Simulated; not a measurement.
Geometry optimisation, DFT PBE, scalar-relativistic, plane waves, PAW.

Input file:

```yaml
crystal:
  lattice:
    - [0.0, 5.43, 5.43]
    - [5.43, 0.0, 5.43]
    - [5.43, 5.43, 0.0]
  atoms:
    - { symbol: Si, position: [0.0, 0.0, 0.0] }
    - { symbol: Si, position: [0.125, 0.125, 0.125] }
    - { symbol: Si, position: [0.0, 0.0, 0.5] }
    - { symbol: Si, position: [0.125, 0.125, 0.625] }
    - { symbol: Si, position: [0.0, 0.5, 0.0] }
    - { symbol: Si, position: [0.125, 0.625, 0.125] }
    - { symbol: Si, position: [0.0, 0.5, 0.5] }
    - { symbol: Si, position: [0.125, 0.625, 0.625] }
    - { symbol: Si, position: [0.5, 0.0, 0.0] }
    - { symbol: Si, position: [0.625, 0.125, 0.125] }
    - { symbol: Si, position: [0.5, 0.0, 0.5] }
    - { symbol: Si, position: [0.625, 0.125, 0.625] }
    - { symbol: Si, position: [0.5, 0.5, 0.0] }
    - { symbol: Si, position: [0.625, 0.625, 0.125] }
    - { symbol: Si, position: [0.5, 0.5, 0.5] }
    - { symbol: Si, position: [0.625, 0.625, 0.625] }
    - { symbol: Si, position: [0.31600417, 1.06192726, 0.80148124] }
basis:
  ecutwfc: 420.0
kpoints:
  mp_grid: { grid: [2, 2, 2] }
hamiltonian:
  xc: pbe
  pseudopotentials: { kind: paw, paw: { folder: soft_1 } }
scf:
  occupations: { method: gaussian, width: 0.05 }
  lower_state_search: "off"
relax:
  f_tol: 0.03
  max_steps: 60
  adjacent_minimum: "off"
```

Command:

```bash
$ dft run input.yaml --threads 1 --pin off --max-ram 3072MiB --backend cpu --events-out ev --progress --plain --runs-dir out
```

Problem. Where does it end, and by what steps?

Solution. It converged. Limits of this set-up: coarse k mesh, a small cell, in which the defect meets its images. After 14 steps the energy has fallen by 1.061 eV; Si13 moved furthest, 0.47 Å. Joined: Si13–Si17 (3.52 → 2.60 Å).

```csv
step,energy less start (eV),largest force component (eV/Å),accepted
0,0.0000,2.923,yes
1,-0.7585,1.235,yes
2,-1.0087,0.138,yes
3,-1.0259,0.101,yes
4,-1.0295,0.036,yes
5,-1.0323,0.089,yes
6,-1.0272,0.198,no
7,-1.0390,0.069,yes
8,-1.0484,0.082,yes
9,-1.0470,0.177,no
10,-1.0581,0.057,yes
11,-1.0579,0.074,no
12,-1.0602,0.044,yes
13,-1.0608,0.038,yes
14,-1.0615,0.015,yes
```

```xyz
17
Lattice="0.0000 5.4300 5.4300 5.4300 0.0000 5.4300 5.4300 5.4300 0.0000" Properties=species:S:1:pos:R:3
Si 0.117 -0.119 -0.191
Si 1.367 1.399 1.315
Si 2.616 2.808 -0.094
Si 4.025 4.057 1.315
Si 2.683 0.035 2.678
Si 4.130 1.295 4.003
Si 5.389 2.742 2.678
Si 6.698 4.157 3.987
Si 0.114 2.903 2.831
Si 1.602 3.817 4.324
Si 2.518 5.309 2.837
Si 4.025 6.829 4.087
Si 2.986 2.438 5.705
Si 4.129 4.141 6.848
Si 5.389 5.466 5.402
Si 6.715 6.725 6.849
Si 9.915 6.366 7.206
```

Whether the end is a true minimum wasn't checked by a vibrational analysis.

The run took 27 s on 1 thread of AMD EPYC 9R45 96-Core Processor (Zen 5), on a shared host, peak memory 0.55 GiB.
